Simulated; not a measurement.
W XLVII, configuration [Ne] 3s2 3p4 3d10 4d2 (not the ground configuration). All-electron calculation, scalar-relativistic Kohn-Sham, exchange-only B88, spin-unpolarised, spherical densities, point nucleus. Program: a radial shooting solver on a logarithmic mesh with Libxc functionals.

Normalised radial functions P(r) = r R(r), r in bohr:

r             2p
0.001097  0.0212
0.00156   0.0382
0.002236  0.0696
0.003205  0.1266
0.004557  0.2253
0.006531  0.4009
0.009362  0.6965
0.01331   1.1523
0.01908   1.8223
0.02735   2.6493
0.03889   3.3974
0.05574   3.6942
0.07989   3.1486
0.1136    1.9363
0.1628    0.7349
0.2334    0.1430
0.3318    0.0116
0.4756    0.0002
0.6817    0.0000
0.9694    0.0000

2p: eigenvalue -12939.3 eV, 0 radial nodes, <r> = 0.0692 bohr, 90 % of the charge inside 0.113 bohr.

Run time: the calculation behind this took 0.1 s (wall time) on one thread (processor not recorded).
